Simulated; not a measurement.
One start relaxed at several levels (unnamed code in def2-TZVP; correlated levels with the program's default frozen cores; the program runs unrestricted): [BH2]+, multiplicity 3.

```xyz
3

B     -0.0038    -0.0103    -0.0256
H     -1.1739    -0.0284     0.0263
H      1.1777     0.0387    -0.0007
```
Charge +1, spin multiplicity 3.

CCSD(T) started from a stationary point reached with PBE0/def2-TZVP. Bonds are judged by distance (1.2 times the sum of covalent radii, 1.32 for bridging hydrogen, 1.5 where pieces are held stiffly; atoms across a flat four-ring of two O, N, S or halogen bridges, and doubly bridged s-block atoms, are not joined).

The multiplicity alone is fixed; the levels may sit in different spatial states.

| level | first stationary point | lowering from it (kcal/mol) | final structure | point group | B–H bonds (Å) | lowest mode (cm⁻¹) | rough cost (core-s, shared machine) |
|---|---|---|---|---|---|---|---|
| PBE | minimum | 0.0 | same bonds, bent, 67°, with the ligands H···H only 1.44 Å apart | C2v | 1.302 | 845 | 8 |
| r2SCAN | minimum | 0.0 | same bonds, bent, 66°, with the ligands H···H only 1.41 Å apart | C2v | 1.291 | 837 | 20 |
| B3LYP (VWN5) | minimum | 0.0 | same bonds, bent, 70°, with the ligands H···H only 1.49 Å apart | C2v | 1.293 to 1.294 | 884 | 6 |
| PBE0 | minimum | 0.0 | same bonds, bent, 67°, with the ligands H···H only 1.42 Å apart | C2v | 1.291 | 858 | 9 |
| CCSD(T) | minimum | 0.0 | [?] | C2v | [?] | [?] | 20 (from a pre-relaxed start) |

Estimate the withheld CCSD(T) entries.


- CCSD(T), final structure: same bonds, bent, 69°, with the ligands H···H only 1.47 Å apart
- CCSD(T), B–H bonds (Å): 1.292
- CCSD(T), lowest mode (cm⁻¹): 831

PBE: At this level the state lies 85.8 kcal/mol above the end found at multiplicity 1.
PBE, r2SCAN, B3LYP (VWN5), PBE0: At the end point <S²> = 2.00.
r2SCAN: At this level the state lies 82.5 kcal/mol above the end found at multiplicity 1.
B3LYP (VWN5): At this level the state lies 92.6 kcal/mol above the end found at multiplicity 1.
PBE0: At this level the state lies 88.1 kcal/mol above the end found at multiplicity 1.
CCSD(T): At this level the state lies 96.1 kcal/mol above the end found at multiplicity 1.
CCSD(T): At the end point <S²> of the reference = 2.01.
